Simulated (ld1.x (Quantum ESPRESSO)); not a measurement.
**Configuration tests for Cr (Z = 24) (TM semilocal)**

* Element: Cr (Z = 24)
* Generator: ld1.x (Quantum ESPRESSO) 7.5
* Type: norm-conserving Troullier–Martins (semilocal form)
* Functional: LDA (PZ)
* Relativity: scalar-relativistic
* Frozen core: [Ar]
* Valence charge: 6
* Reference configuration: 3d5 4s0.5 4p0.5
* Partial waves: 4s (bound): rc 2.05 bohr; 4p (bound): rc 3.45 bohr; 3d (bound): rc 1.65 bohr
* Local potential: the d channel
* Core correction: Bessel-smoothed model core, default radius (core density twice the valence density)

Energies are relative to the spin-unpolarised reference configuration 3d5 4s0.5 4p0.5; without spin polarisation the order of configurations can differ from experiment. Spin-polarised rows fill each open shell by Hund’s rule, majority spin first. Not all tests gave a result: 1 of 9 tests not solved or not reliable. Left out of the table: 3d6 4s0 4p0 (pseudo-atom not self-consistent, printed error -271 eV).

| valence configuration | charge | ΔE all-electron (eV) | error AE − PS (meV) |
| --- | --- | --- | --- |
| 3d5 4s1 4p0 | 0 | -1.576 | -0.3 |
| 3d5 4s0 4p0 | +1 | 5.564 | -11 |
| 3d4 4s0 4p0 | +2 | 21.907 | -103 |
| 3d4 4s1 4p1 | 0 | 2.036 | -134 |
| 3d5.5 4s0.5 4p0 | 0 | -0.859 | -12 |
| 3d2 4s0 4p0 | +4 | 101.562 | -2750 |
| 3d5 4s0.5 4p0.5 (spin-polarised) | 0 | -4.813 | +127 |
| 3d5 4s1 4p0 (spin-polarised) | 0 | -6.493 | +127 |

Levels in the configuration 3d5 4s0.5 4p0.5 (spin-polarised):

```
level  all-electron (eV)  pseudo (eV)
3d up             -4.563       -4.562
4s up             -5.125       -5.125
4p up             -1.732       -1.732
```

Run time: the run behind this took 2.6 s of wall time on one thread (processor not recorded).
